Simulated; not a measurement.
The holmium ion Ho2+, configuration [Xe] 4f11. Calculated with a radial shooting solver on a logarithmic mesh with Libxc functionals: Dirac Kohn-Sham, LDA (Slater exchange, Perdew-Wang correlation), spin-unpolarised, spherical densities, point nucleus; open shells fill j = l - 1/2 first.

Spin-orbit splittings of the eigenvalues, e(l+1/2) - e(l-1/2), with zeta = 2 splitting/(2l+1) and mean radii in bohr:

shell  occ.  splitting (eV)  zeta (eV)  <r> j=l-1/2  <r> j=l+1/2
2p        6           856.0      570.7      0.07293      0.08009
3p        6           178.7      119.1       0.2193       0.2328
3d       10           39.09      15.63       0.2054       0.2096
4p        6           40.26      26.84       0.5287       0.5601
4d       10           7.301      2.920       0.5906       0.6018
4f       11          0.9812     0.2803       0.8333       0.8519
5p        6           5.108      3.406        1.438        1.544

The calculation behind this needed 0.22 s of wall time on one thread (processor not recorded).
